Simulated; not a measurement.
Isoelectronic series with 48 electrons, each ion in its NIST ground configuration. Calculated with a radial shooting solver on a logarithmic mesh with Libxc functionals: Dirac Kohn-Sham, PBE, spin-unpolarised, spherical densities, finite nucleus; open shells fill j = l - 1/2 first; Fermi nuclear charge, rms radius of each element as measured or else 0.836 A^(1/3) + 0.57 fm. Total energies (hartree) and orbital eigenvalues (eV):

| ion | configuration | E (hartree) | 4d5/2 | 4d3/2 | 4p3/2 |
|---|---|---|---|---|---|
| Cd | [Kr] 4d10 5s2 | -5595.90857 | -11.4564 | -12.1528 | -65.1299 |
| Sb3+ | [Kr] 4d10 5s2 | -6481.52217 | -62.2505 | -63.5092 | -128.5241 |
| Xe6+ | [Kr] 4d10 5s2 | -7441.66279 | -133.5729 | -135.6105 | -212.9879 |
| La9+ | [Kr] 4d10 5s2 | -8477.3569 | -222.6458 | -225.7223 | -315.5550 |
| Nd12+ | [Kr] 4d10 5s2 | -9589.9488 | -328.4765 | -332.9000 | -435.2387 |
| Eu15+ | [Kr] 4d10 4f2 | -10781.5644 | -432.0854 | -437.9882 | -552.2773 |
| Dy18+ | [Kr] 4d10 4f2 | -12054.8055 | -567.1705 | -575.1353 | -702.2152 |
| Tm21+ | [Kr] 4d10 4f2 | -13410.7565 | -718.2943 | -728.7964 | -868.7709 |
| Hf24+ | [Kr] 4d10 4f2 | -14851.5758 | -885.2777 | -898.8584 | -1051.829 |
| Re27+ | [Kr] 4d10 4f2 | -16379.9222 | -1068.013 | -1085.286 | -1251.359 |
| Pt30+ | [Kr] 4d10 4f2 | -17998.5666 | -1266.437 | -1288.091 | -1467.379 |
| Tl33+ | [Kr] 4d10 4f2 | -19710.7538 | -1480.511 | -1507.318 | -1699.942 |
| Po36+ | [Kr] 4d10 4f2 | -21520.0191 | -1710.216 | -1743.035 | -1949.125 |
| Fr39+ | [Kr] 4d10 4f2 | -23430.3583 | -1955.544 | -1995.330 | -2215.025 |
| Th42+ | [Kr] 4d10 4f2 | -25446.5942 | -2216.497 | -2264.302 | -2497.751 |
| Np45+ | [Kr] 4d10 4f2 | -27574.5382 | -2493.082 | -2550.065 | -2797.424 |
| Cm48+ | [Kr] 4d10 4f2 | -29819.2450 | -2785.317 | -2852.749 | -3114.184 |
| Es51+ | [Kr] 4d10 4f2 | -32188.3941 | -3093.216 | -3172.488 | -3448.174 |
| No54+ | [Kr] 4d10 4f2 | -34689.7574 | -3416.802 | -3509.429 | -3799.548 |

Timing: 19 timed runs behind this needed 0.14 to 0.16 s of wall time each (median 0.15 s), on one thread (processor not recorded).
